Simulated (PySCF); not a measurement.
Labels have come off several samples. The candidates:

A. SMILES C(=C/C=C/C(=C)F)/F
B. `[C@H]1(C)C(F)=C/C1=C/F`
C. SMILES CO[Si@@H](O)[Si@](F)([SiH3])O[SiH3]
D. `FC(F)=CC1=CCC1`
E. SMILES FC1=C(F)C=CCC1
F. SMILES C=C/C(F)=C/C=C\F

Spectrum 1. $^{13}$C{$^{1}$H} NMR (computed): δ 176.3 (C), 147.0 (CH), 124.7 (C), 110.9 (CH), 51.1 (CH), 18.5 (CH3).

Spectrum 2. $^{13}$C{$^{1}$H} NMR (computed): δ 166.8 (C), 159.3 (CH), 136.7 (CH), 124.0 (CH2), 111.7 (CH), 110.4 (CH).

Spectrum 3. $^{13}$C{$^{1}$H} NMR (computed): δ 173.6 (C, d, J = 318.4 Hz), 161.5 (CH, d, J = 350.1 Hz), 130.3 (CH, d, J = 2.4 Hz), 129.2 (CH, d, J = 21.7 Hz), 118.3 (CH), 101.1 (CH2, d, J = 24.6 Hz).

Spectrum 4. $^{13}$C{$^{1}$H} NMR (computed): δ 172.9 (C), 145.8 (C), 139.8 (CH), 84.8 (CH), 32.2 (CH2), 30.5 (CH2).

Spectrum 5. $^{13}$C{$^{1}$H} NMR (computed): δ 51.8 (CH3).

Spectrum 6. $^{13}$C{$^{1}$H} NMR (computed): δ 153.3 (C, dd, J = 341.5, 12.2 Hz), 149.7 (C, dd, J = 312.0, 11.2 Hz), 130.5 (CH, d, J = 2.8 Hz), 129.5 (CH, dd, J = 30.5, 5.9 Hz), 28.5 (CH2, dd, J = 19.8, 2.4 Hz), 27.7 (CH2, d, J = 5.0 Hz).

- shielding tensors at PBE0/pcSseg-1 (GIAO)
- B3LYP/pcJ-1 coupling constants (spin–dipole term left out of most H,H and C,H couplings)
- structure optimised with GFN2-xTB
- run in PySCF 2.14
- one conformer, relativity neglected, no solvent, averaged over atoms made equivalent by symmetry, fast rotation or ring inversion

References, each an isolated molecule treated in the same way: TMS for $^{13}$C. Splittings of carbon signals by F and P are missing where no couplings were computed. One-bond C–F couplings are unscaled and too large by tens of Hz. Shifts are as computed. Against solution values, carbons near 30 ppm lie about +3 ppm off and those near 130 ppm about +5 ppm. Of 1309 compounds with measured shifts, 239 miss one by over three times the rms of a fit or turn the order of signals round; such compounds aren't used in these exercises.

Q: Which spectrum belongs to which compound?

A: 1–B, 2–F, 3–A, 4–D, 5–C, 6–E.

- Spectrum 1 (B): 6 $^{13}$C signals; δC 147.0 is an alkene CH; δC 124.7 is a fully substituted alkene carbon.
- Spectrum 2 (F): 6 $^{13}$C signals; δC 159.3 is an alkene CH; δC 136.7 is an alkene CH.
- Spectrum 3 (A): 6 $^{13}$C signals; δC 161.5 is an alkene CH; δC 130.3 is an alkene CH.
- Spectrum 4 (D): 6 $^{13}$C signals; δC 145.8 is a fully substituted alkene carbon; δC 139.8 is an alkene CH.
- Spectrum 5 (C): a single $^{13}$C signal, at 51.8 ppm (methyl carbon bonded to O).
- Spectrum 6 (E): 6 $^{13}$C signals; δC 153.3 is a fully substituted alkene carbon; δC 149.7 is a fully substituted alkene carbon.

Wall times: PBE0/pcSseg-1 NMR shielding (6 runs, 14 to 20 atoms), 17 s to 1.7 min each; B3LYP/pcJ-1 indirect spin-spin coupling (2 runs, 14 atoms), 67 s to 2.2 min each. They ran on one thread of Arm Neoverse N1 or Arm Neoverse V2 (where recorded). The times give a sense of scale, and aren't a controlled comparison. Some hosts were shared with other jobs, which can slow a run.
